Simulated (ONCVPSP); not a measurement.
At: one change to an ONCV potential, before and after

```
Element                 : At (Z = 85)
Generator               : ONCVPSP 4.0.1
Type                    : optimised norm-conserving Vanderbilt (ONCV)
Functional              : PBEsol
Relativity              : scalar-relativistic
Frozen core             : [Xe] 4f14 5d10
Valence charge          : 7
Reference configuration : 6s2 6p5
Partial waves           : 6s: rc 1.85 bohr, ncon 3, nbas 8, qcut 3.5 1/bohr, local; 6p: rc 2.25 bohr, ncon 4, nbas 8, qcut 3.9 1/bohr, 1 projector
Local potential         : the s channel
Core correction         : Teter function, fcfact 4, rcfact 1.25
```

All-electron outer shells of the reference configuration (PBEsol, scalar-relativistic, ld1.x):

```tsv
shell	level (eV)	outermost node (bohr)	outermost maximum (bohr)
5p	-116.78	0.46	0.81
5d	-39.60	0.49	0.97
6s	-19.43	0.93	1.70
6p	-6.69	1.07	2.16
```

Change: p: qcut 5.1.

Cutoffs: the cutoffs (Ha) at which the residual kinetic energy of the hardest occupied pseudo-wave falls to 1 and 0.1 mHa per electron; they do not see the model core or the augmentation charge, which bear on the density cutoff. Errors are all-electron minus pseudo energies relative to the spin-unpolarised reference configuration.

Predict the effect on cutoff, ghosts and configuration errors.

The potential gets neither clearly harder nor softer (21 Ha and 59 Ha → 21 Ha and 59 Ha); the s channel sets the loose cutoff, while the largest relative change is in p, which becomes harder; of the 4 tests that both files solve, the error grows in 1 and shrinks in 0 by more than 15 % and 0.3 meV (median size 24.4 → 27.7 meV); neither file shows a bound ghost.

| quantity | base | changed |
| --- | --- | --- |
| cutoff, loose | 21 Ha | 21 Ha |
| cutoff, tight | 59 Ha | 59 Ha |
| loose cutoff by channel | s 21 Ha, p 6.9 Ha | s 21 Ha, p 8.4 Ha |
| bound ghosts | none | none |
| GHOST(+) flags under 300 eV | none | none |
| error for 6s2 6p4, meV [ΔE 10.52 eV] | -6.1 | -6.3 |
| error for 6s2 6p3, meV [ΔE 29.28 eV] | -27 | -27 |
| error for 6s2 6p2, meV [ΔE 56.97 eV] | -88 | -82 |
| error for 6s1 6p6, meV [ΔE 12.90 eV] | -21 | -28 |
| s: phases at 1.88 bohr within 0.05 rad from the reference energy up to (Ha; the scan ends near 5) | 1.4 | 1.4 |
| p: phases at 2.28 bohr within 0.05 rad from the reference energy up to (Ha; the scan ends near 5) | 1.7 | 1.8 |
| rms error of d²Exc/dni dnj with the model core, mHa | 2.07 | 2.02 |

Of two timed runs behind this, the shorter took 2.6 s of wall time and the longer 2.7 s, on one thread (processor not recorded).
